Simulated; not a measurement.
H$_{8}$N$_{3}$Si$_{3}$, charge -1, singlet, at a GFN2-xTB geometry (a state made from the parent by changing its charge) (a gas-phase anion, which may not be bound at this level); MP2/def2-SVP.

Here is a job for the program.
Input:
```yaml
crystal:
  periodic: [false, false, false]
  atoms:
    - {symbol: N, position_ang: [0.97128942, 1.38993730, -0.17320413]}
    - {symbol: Si, position_ang: [1.75330031, -0.08677387, -0.17183149]}
    - {symbol: N, position_ang: [0.66248570, -1.48036245, -0.15613117]}
    - {symbol: Si, position_ang: [-0.99162389, -1.34963151, 0.24420475]}
    - {symbol: N, position_ang: [-1.68418900, 0.15527348, -0.17831757]}
    - {symbol: Si, position_ang: [-0.66363073, 1.57086144, 0.14513596]}
    - {symbol: H, position_ang: [2.68707511, -0.34638794, 0.97568392]}
    - {symbol: H, position_ang: [2.57572476, -0.34018384, -1.39231583]}
    - {symbol: H, position_ang: [1.10062366, -2.37593949, -0.02010163]}
    - {symbol: H, position_ang: [-1.72116822, -2.42527539, -0.48092993]}
    - {symbol: H, position_ang: [-1.25108403, -1.52069039, 1.69505650]}
    - {symbol: H, position_ang: [-2.05396142, 0.17396467, -1.11494531]}
    - {symbol: H, position_ang: [-1.28959927, 2.62358772, -0.70135263]}
    - {symbol: H, position_ang: [-1.06735281, 1.87460119, 1.54734565]}
basis:
  gaussian:
    orbitals: def2-SVP
total_charge: -1
magnetization: {spin_polarized: false}
correlation: {method: mp2, electrons: outside_noble_gas}
accuracy: high
```

Question: Predict the main parts of the log of this run.

Answer: 
```
Functional definition: HF
3169 factors; integrals over basis functions are off by at most 6.1e-9 eV
mean field evaluation 1: about -28147.2738 eV, gradient 4.1e1 eV
mean field evaluation 2: about -28147.2959 eV, gradient 4.1e1 eV
mean field evaluation 4: about -28151.5292 eV, gradient 5.0e0 eV
mean field evaluation 8: about -28151.6045 eV, gradient 8.5e-2 eV
mean field -28151.60454495 eV, -1034.5523851841 hartree, gradient 2.5e-8 eV, S^2 0.000000; 0 other end points of the search recorded, 0 dependent functions left out
18 core orbitals not correlated
reference -28151.60454495 eV, -1034.5523851841 hartree; 18, 18 occupied and 100, 100 virtual orbitals, 3169 factors
second order -21.66479469 eV of doubles, -0.00000000 eV of singles
Total energy: -28173.26933965 eV, -1035.3485517042 hartree
```
